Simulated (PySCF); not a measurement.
NICS in rings of unrelated molecules.

NICS is the negative of the GIAO shielding at a point without a nucleus: at the ring centre (0) and 1 Å above and below it (1); zz is the component along the ring normal. Level: GIAO PBE0/pcSseg-1 (PySCF, non-relativistic, gas phase) on the GFN2-xTB geometries, one conformer each. Atom numbers follow the mapped SMILES.

Question: Order these rings by mean NICS(1)zz, lowest (most negative) first (ppm).
A. ring C3–O8–C9 in `[CH3:1][CH2:2][C@@:3]1([O:4][CH:5]([F:6])[F:7])[O:8][C@H:9]1[CH3:10]`
B. ring C3–C4–P5 in `[CH3:1][CH2:2][C:3]1=[CH:4][PH:5]1`
C. ring C3–C4–C5 in `[CH2:1]=[P:2][CH:3]1[CH2:4][CH2:5]1`
D. ring C5–C6–C7–C8 in `[N:1]#[C:2]/[C:3]([F:4])=[C:5]1/[CH2:6][CH2:7]/[C:8]1=[CH:9]\[Cl:10]`
E. ring C2–C3–P4–C5–P7 in `[CH3:1][c:2]1[cH:3][p:4][c:5]([SiH3:6])[p-:7]1` (charge -1)
F. ring C6–C7–C8 in `[CH3:1][S:2][C@@H:3]1[CH2:4][CH2:5][C:6]2([CH2:7][CH2:8]2)[CH2:9]1`
G. ring C1–C2–C3–P4–C5 in `[CH:1]1=[CH:2][CH2:3][PH:4][CH2:5]1`

Answer: E (-27.9), C (-23.2), F (-20.7), A (-17.8), B (-15.9), G (-4.0), D (2.3).

```tsv
SMILES	ring	NICS(0)	NICS(1)	NICS(1)zz	HOMA	rms pucker (Å)	ring atoms with four or more neighbours
Cc1cpc([SiH3])[p-]1	5-membered ring with 2 P; formal bonds all aromatic	-10.4	-11.0	-27.9	0.77	0.00	0
C=PC1CC1	3-membered carbocycle; formal bonds all single	-42.9	-8.2	-23.2	–	0.00	3
CS[C@@H]1CCC2(CC2)C1	3-membered carbocycle; formal bonds all single	-44.6	-8.2	-20.7	–	0.00	3
CC[C@@]1(OC(F)F)O[C@H]1C	3-membered ring with O; formal bonds all single	-44.2	-6.1	-17.8	–	0.00	2
CCC1=CP1	3-membered ring with P; formal bonds 1 double, 2 single	-26.6	-7.6	-15.9	-1.24	0.00	0
C1=CCPC1	5-membered ring with P; formal bonds 1 double, 4 single	-3.6	-3.8	-4.0	–	0.11	2
N#C/C(F)=C1/CC/C1=C\Cl	4-membered carbocycle; formal bonds all single	1.3	-1.3	2.3	–	0.00	2
```

NICS(0) gives another order. The isotropic NICS(1) gives another order. HOMA uses Krygowski's 1993 parameters; it is left out where a ring has a four-coordinate atom, a triple bond, no multiple bond or a kind of bond without parameters. NICS(1) and NICS(1)zz are means over the two faces.

Timing: 7 timed runs behind this (PBE0/pcSseg-1 NMR shielding; inputs of 12 to 23 atoms) needed 9.8 to 49 s of wall time each (median 25 s), on one thread of Arm Neoverse V1 or Arm Neoverse V2 (where recorded). Some hosts were shared, so the times are rough.
